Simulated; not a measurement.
Compare A (`CC[SiH2]PO`) with its isomer B (`C[SiH](C)OP`).

Computed with an electronic-structure code on PBE0-D4/def2-TZVP structures; ΔE is electronic, products minus reactants. CBS: MP2 limit from def2 TZ/QZ plus the TZ coupled-cluster correction, frozen cores. DFT in def2-TZVPP. B3LYP here is the variant with VWN-RPA as its local correlation; programs differ in this. One conformer a species, not always the lowest.

Problem. Which isomer does CCSD(T)/CBS put lower? Give the gap. (Estimate.)

Solution. Computed: B, by 147.3 kJ/mol.

Problem. Give E(B) − E(A) in kJ/mol with PBE-D4, r2SCAN-D4, B3LYP-D4, CCSD(T)/def2-TZVPP, HF/def2-TZVPP, CCSD/def2-TZVPP, B3LYP. (An estimate is asked.)

Solution. The program gave: PBE-D4 -125.3, r2SCAN-D4 -146.3, B3LYP-D4 -147.1, CCSD(T)/def2-TZVPP -148.0, HF/def2-TZVPP -169.0, CCSD/def2-TZVPP -151.7, B3LYP -149.2. None reverses the order clearly.

Largest T1 diagnostic: 0.012.

In def2-TZVPP, CCSD(T) changes the Hartree–Fock value by +21.0 kJ/mol (the triples alone add +3.6 kJ/mol) and MP2 changes it by +16.3 kJ/mol. From PBE to PBE0 (25 % exact exchange), in def2-TZVPP and without D4, E(B) − E(A) moves by −8.1 kJ/mol.

Wall-clock times of runs on species here (14 atoms): PBE-D4/def2-TZVPP single point (2 runs), 2.9 to 8.5 s each; CCSD(T)/def2-TZVPP single point (2 runs), 9.3 to 11 min each. They ran on 4 threads of AMD EPYC 9R14 or Arm Neoverse V2. The hosts were shared, so the times are rough. The program was a development build.
